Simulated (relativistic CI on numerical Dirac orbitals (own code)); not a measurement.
Radial Dirac CI calculation of Sg²⁷⁺.

Command:

```sh
python run_levels.py task.json out
```

Input:

```
atom Sg  Z=106  charge=27  electrons=79
nucleus A=269  rms_radius_fm=596.6643
hamiltonian dirac-coulomb  breit=on  qed=on  c_scale=1
orbitals kli  potential=per-configuration
slater_scale 1
correlation none
mixing on
grid step=0.0125 r_max=9.3
scf mixing=0.4 start=green max_iterations=72 tolerance=2e-08 node_fill=0.05
configurations
  [Xe] 4f14 5d10 5f
  [Xe] 4f14 5d10 6p
end
```

Output:

```
SCF 1: [Xe] 4f14 5d10 5f
 iter      energy (Ha)   residual   last orbital (Ha)
    1    -31857.955248   8.16e+00    -51.99668
    2    -32216.380761   3.92e+00    -36.32604
    3    -32312.973370   4.08e-01    -25.43320
    4    -32314.394351   2.66e-01    -25.77684
    5    -32314.733406   4.65e-03    -25.00106
    6    -32314.734740   1.59e-03    -25.00655
    7    -32314.734774   3.55e-04    -24.99795
    8    -32314.734747   1.70e-05    -24.99720
    9    -32314.734746   1.93e-05    -24.99724
   10    -32314.734747   3.34e-07    -24.99728
   11    -32314.734747   5.73e-08    -24.99728
   12    -32314.734747   1.58e-10    -24.99728
SCF 2: [Xe] 4f14 5d10 6p
 iter      energy (Ha)   residual   last orbital (Ha)
    1    -31863.918160   8.14e+00    -34.06279
    2    -32213.977685   3.92e+00    -26.76106
    3    -32309.052585   4.04e-01    -21.26513
    4    -32310.278866   3.00e-01    -21.27552
    5    -32310.738127   4.23e-03    -20.83320
    6    -32310.739123   3.55e-03    -20.82862
    7    -32310.739794   2.71e-04    -20.82622
    8    -32310.739780   1.44e-05    -20.82583
    9    -32310.739780   1.65e-05    -20.82583
   10    -32310.739782   7.14e-07    -20.82584
   11    -32310.739782   2.37e-08    -20.82584
   12    -32310.739782   2.18e-10    -20.82584
orbital energies (Ha): 4f7/2 -55.6850  5s -35.4847  5p1/2 -39.5300  5p3/2 -37.3892  5d3/2 -32.7393  5d5/2 -31.7602  5f5/2 -25.2519  5f7/2 -24.9973
configuration averages (Ha): Dirac-Coulomb, Breit, QED
  5f                          -32314.734747   34.906696   12.533975
  6p                          -32310.739782   34.924477   12.539231
levels: no., configuration, term, J, E (cm-1), weight
   1 5f                     2F*  5/2              0.0  1.00
   2 5f                     2F*  7/2          52059.2  1.00
   3 6p                     2P*  1/2         792847.3  1.00
   4 6p                     2P*  3/2         970970.3  1.00
lowest total energy -32267.429618 Ha
end: converged
```

Against the reference input this run has: nuclear radius 596.6643 fm. The reference run ends at -40336.820482 Ha with Breit and QED terms. The iteration limit was 72 against 150. With a changed speed of light or nuclear radius the levels are not those of the real ion, and the QED model is not rescaled. This setting is bad on purpose; its numbers may not be properties of the ion.

Levels that differ in their count of f electrons can be misplaced by tens of thousands of cm⁻¹.
